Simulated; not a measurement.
The numbers below are computed, except where a source is named.
All-electron atom: Tb IV in [Xe] 4f8.

Code: a radial shooting solver on a logarithmic mesh with Libxc functionals. Model: Dirac Kohn-Sham, PBE, spin-unpolarised, spherical densities, finite nucleus; open shells fill j = l - 1/2 first; Fermi nuclear charge, rms radius 5.06 fm.

Energy parts (eV):
| part | energy |
|---|---|
| total | -318820.73 |
| kinetic | 348638.33 |
| electron-nucleus | -782871.76 |
| Hartree | 122385.40 |
| exchange-correlation | -6972.70 |

Orbitals (lengths in bohr, moments of r in powers of bohr; <r^-3> diverges for s and p1/2; r(90%) holds 90 % of the orbital's charge):
| orbital | occ. | eigenvalue (eV) | <1/r> | <r^-3> | <r^4> | r(90%) | small-component weight |
|---|---|---|---|---|---|---|---|
| 1s1/2 | 2 | -51826.89 | 73.09 | - | 1.064e-06 | 0.0389 | 5.88e-02 |
| 2s1/2 | 2 | -8613.655 | 17.47 | - | 0.0001676 | 0.142 | 1.30e-02 |
| 2p1/2 | 2 | -8187.610 | 17.45 | - | 0.0001034 | 0.125 | 1.31e-02 |
| 2p3/2 | 4 | -7441.080 | 15.35 | 10440 | 0.0001370 | 0.134 | 1.21e-02 |
| 3s1/2 | 2 | -1935.862 | 6.377 | - | 0.006468 | 0.351 | 4.14e-03 |
| 3p1/2 | 2 | -1750.486 | 6.292 | - | 0.005861 | 0.344 | 4.08e-03 |
| 3p3/2 | 4 | -1596.395 | 5.759 | 2230 | 0.007235 | 0.362 | 3.81e-03 |
| 3d3/2 | 4 | -1276.853 | 5.639 | 375.9 | 0.005198 | 0.334 | 3.69e-03 |
| 3d5/2 | 6 | -1243.241 | 5.507 | 332.8 | 0.005548 | 0.340 | 3.61e-03 |
| 4s1/2 | 2 | -409.2964 | 2.666 | - | 0.1589 | 0.777 | 1.32e-03 |
| 4p1/2 | 2 | -336.6065 | 2.559 | - | 0.1802 | 0.803 | 1.24e-03 |
| 4p3/2 | 4 | -302.2035 | 2.378 | 498.8 | 0.2223 | 0.847 | 1.14e-03 |
| 4d3/2 | 4 | -182.4156 | 2.160 | 71.58 | 0.3152 | 0.925 | 9.75e-04 |
| 4d5/2 | 6 | -176.1810 | 2.115 | 62.44 | 0.3374 | 0.941 | 9.49e-04 |
| 4f5/2 | 6 | -34.4933 | 1.585 | 9.059 | 2.009 | 1.41 | 5.72e-04 |
| 4f7/2 | 2 | -33.6446 | 1.565 | 8.721 | 2.144 | 1.43 | 5.61e-04 |
| 5s1/2 | 2 | -76.3110 | 1.026 | - | 5.280 | 1.87 | 2.84e-04 |
| 5p1/2 | 2 | -56.0791 | 0.9125 | - | 8.418 | 2.10 | 2.29e-04 |
| 5p3/2 | 4 | -51.2551 | 0.8513 | 69.22 | 10.63 | 2.23 | 2.05e-04 |

The highest occupied level is 4f7/2 at -33.645 eV. Summed over all electrons, <r^2> = 34.70 bohr^2, which gives a Langevin (diamagnetic) susceptibility term of -27.5 x 10^-6 cm^3/mol. The density falls to 0.001 e/bohr^3 at r = 3.22 bohr.

Timing: the run behind this took 0.11 s of wall time on one thread (processor not recorded).
